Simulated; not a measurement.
Ca3+, 17 electrons, occupied as [Ne] 3s2 3p4.75 3d0.25 (fractional occupations, a model configuration).

All-electron calculation, scalar-relativistic Kohn-Sham, exchange-only PBE, spin-polarised, spherical densities, point nucleus; open shells are filled with parallel spins first. Program: a radial shooting solver on a logarithmic mesh with Libxc functionals.

Energy parts (eV):
total: -18418.028
kinetic: 18562.155
electron-nucleus: -43202.927
Hartree: 7156.917
exchange: -934.173

Orbitals (lengths in bohr, moments of r in powers of bohr; r(max) is where P^2 peaks):
orbital  occ.  eigenvalue (eV)   r(max)
1s up       1        -3986.892  0.05028
1s down     1        -3986.499  0.05028
2s up       1        -449.4001   0.2997
2s down     1        -448.9701   0.2998
2p up       3        -370.1191   0.2462
2p down     3        -369.5527   0.2464
3s up       1         -79.4388   0.9799
3s down     1         -77.0252   0.9806
3p up       3         -59.7627    1.023
3p down  1.75         -57.4653    1.025
3d up    0.25         -30.9759    1.092
3d down     0         -29.0893    1.103
4s up       0         -24.1967    2.628
4s down     0         -23.4550    2.648
4p up       0         -19.3900    2.941

The highest occupied level is 3d up at -30.976 eV. The density falls to 0.001 e/bohr^3 at r = 2.86 bohr.

The run behind this needed 0.19 s of wall time on one thread (processor not recorded).
